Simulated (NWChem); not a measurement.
System: CH8GaP; SMILES of its parts P.[CH3][GaH2]

```xyz
11

Ga    -0.4529     0.6570     0.0000
H     -1.2741     0.6036     1.3628
H     -1.2757     0.6026    -1.3620
C      1.3799     1.4525    -0.0002
H      1.2833     2.5585     0.0215
H      1.9529     1.1887    -0.9118
H      1.9674     1.1556     0.8918
P      0.1461    -1.8392     0.0000
H      0.9100    -2.3975     1.0748
H      0.9114    -2.3982    -1.0735
H     -0.9061    -2.8087    -0.0005
```
Atoms are numbered in this order, from 1.

Computed with NWChem. Pople sets run with spherical d functions. Medium grid unless said otherwise, to which SCAN and Minnesota functionals are sensitive. The geometry was optimised at PBE-D3(BJ)/def2-SVP. Hybrids' shares of exact exchange are those that their runs print; pure functionals count as 0. The functionals differ in more than this share.

| row | share of exact exchange | orbital gap (eV) |
|---|---|---|
| PBE/6-31G* | 0.00 | 5.29 |
| BLYP/6-31G* | 0.00 | 5.27 |
| B3LYP/6-31G* | 0.20 | 6.94 |
| MPW1K/6-31G* | 0.43 | withheld |
| M06-2X/6-31G* | 0.54 | 9.20 |
| M05-2X/6-31G* | 0.56 | 9.49 |

Problem. Fit a straight line of the last column on the one before it, predict the withheld value, and compare with the run.

Solution. 
1. Means of the 5 shown rows: x = 0.260, y = 7.238. Slope Σ(x − x̄)(y − ȳ)/Σ(x − x̄)² = 2.261/0.3072 = 7.360; intercept 5.324.
2. The shown rows scatter about the line by 0.085 (root mean square); the largest residual is +0.14, at B3LYP/6-31G*.
3. At x = 0.43 (MPW1K/6-31G*; inside the shown range) the line gives 8.49.
4. The run gives 8.89, +0.40 from the line, 4.7 times the scatter.
